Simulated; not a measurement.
Species: At-. Configuration: [Rn].

Method: scalar-relativistic Kohn-Sham, r2SCAN, spin-polarised, spherical densities, finite nucleus; meta-GGA in the generalised Kohn-Sham scheme; Fermi nuclear charge, rms radius 5.5391 fm; hard spherical wall at 2.5 bohr; computed with a radial shooting solver on a logarithmic mesh with Libxc functionals.

Energy parts (hartree):
part                       energy
total                 -22852.8119
kinetic                26141.9806
electron-nucleus      -57469.4325
Hartree                 8889.6222
exchange-correlation    -414.9822

Orbitals (lengths in bohr, moments of r in powers of bohr; r(max) is where P^2 peaks):
orbital  occ.  eigenvalue (hartree)    r(max)       <r^4>
1s          2             -3524.613  0.009301   2.957e-07
2s          2             -638.3743   0.05431  0.00004200
2p          6             -542.6666   0.04555  0.00003575
3s          2             -154.6047    0.1532    0.001493
3p          6             -127.3423    0.1541    0.001698
3d         10             -100.7058    0.1258    0.001308
4s          2             -35.08935    0.3435     0.03186
4p          6             -26.13103    0.3635     0.04313
4d         10             -16.09250    0.3685     0.05703
4f         14              -5.13167    0.3289     0.08392
5s          2              -5.03406    0.7401      0.7342
5p          6              -2.50650    0.8258       1.290
5d         10               0.29807    0.9863       2.959
6s          2               1.20579     1.608       7.864
6p          6               2.14533     1.730       8.963
5f          0               2.74562     1.488       6.536
6d          0               3.69184     1.859       9.358
7s          0               6.05480     2.041       9.657

The highest occupied level is 6p at 58.377 eV. The electron density at the nucleus is 3.806e+06 e/bohr^3 (large components only). The density falls to 0.001 e/bohr^3 at r = 2.45 bohr. Summed over all electrons, <r^2> = 49.39 bohr^2, which gives a Langevin (diamagnetic) susceptibility term of -39.1 x 10^-6 cm^3/mol.

The calculation behind this took 0.27 s on one thread (processor not recorded).
